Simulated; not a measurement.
The gradient vanishes at this geometry of iminoborane.

```xyz
4

B      0.5727     0.0022     0.0674
N     -0.6611    -0.0026    -0.0780
H      1.7372     0.0067     0.2048
H     -1.6487    -0.0063    -0.1942
```
Charge 0, spin multiplicity 1.

**Question.** Minimum or saddle, according to frozen-core CCSD(T)/def2-TZVP, restricted?

**Answer.** Minimum. Modes (cm⁻¹): 435, 435, 728, 728, 1813, 2882, 3846.
